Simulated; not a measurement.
`C#C[SiH2][GeH3]` + CH₃SH → `C[S][GeH3]` + `C#C[SiH3]` at 400 K and 1 bar (cleavage of the Ge–Si bond).

Computed with an electronic-structure code on PBE0-D4/def2-TZVP structures; ΔE is electronic, products minus reactants. CCSD(T)/CBS is the MP2 limit (def2-TZVPP, def2-QZVPP) plus CCSD(T) − MP2 in def2-TZVPP, frozen cores. This one scheme is used for every species. For Ge outer-core shells are correlated without core-valence functions, which leaves a few kJ/mol of doubt a bond. Scalar relativity is left out up to krypton.

```tsv
species	CCSD(T)/CBS energy (Eh)	H − E (kJ/mol)	S (J/(mol·K))
`C#C[SiH2][GeH3]`	-2444.83967	190.0	389.7
CH₃SH	-438.22835	138.7	269.4
`C[S][GeH3]`	-2515.55711	191.1	352.8
`C#C[SiH3]`	-367.52081	136.8	291.4
```

H − E and S are ideal-gas, rigid-rotor, harmonic terms from PBE0-D4/def2-TZVP. 1 Eh = 2625.50 kJ/mol, R = 8.31446 J/(mol·K).

Question: By hand: ΔE, ΔH, ΔS and ΔG.

Answer: ΔE = (-2515.55711) + (-367.52081) − (-2444.83967) − (-438.22835) = -0.00990 Eh = -26.0 kJ/mol. Δ(H − E) = 191.1 + 136.8 − 190.0 − 138.7 = -0.8, so ΔH = -26.8 kJ/mol. ΔS = 352.8 + 291.4 − 389.7 − 269.4 = -14.9 J/(mol·K). ΔG = -26.8 − 400 × (-14.9)/1000 = -20.8 kJ/mol.

Question: By hand: the equilibrium constant, and the temperature at which ΔG would vanish if ΔH and ΔS stayed fixed.

Answer: log₁₀ K = −ΔG/(RT ln 10) = 2.7. ΔG = 0 at ΔH/ΔS = 1799 K, though so small a ΔS makes that figure unsure.

The number of gas molecules stays the same, so ΔS is small and ΔH decides. A doubt of 5 kJ/mol in ΔE shifts log₁₀ K by 0.7 here. These are equilibria of isolated gas molecules and say nothing of rates. Largest T1 diagnostic: 0.013 (customary marks: 0.02 for closed shells, 0.045 for open ones).

Wall times of runs on species here (6 to 10 atoms): PBE0-D4/def2-TZVPP single point (4 runs), 0.35 to 4.7 s each on 2 to 4 threads; CCSD(T)/def2-QZVPP single point, 14 s on 4 threads; MP2/def2-QZVPP single point (3 runs), 4.9 to 34 s each on 2 to 4 threads; PBE0-D4/def2-TZVP vibrational analysis (4 runs), 7.5 s to 2 min each on 2 to 4 threads. They ran on Arm Neoverse N1 or Intel Xeon 6975P-C (where recorded). Some hosts were shared, and the program was a development build.
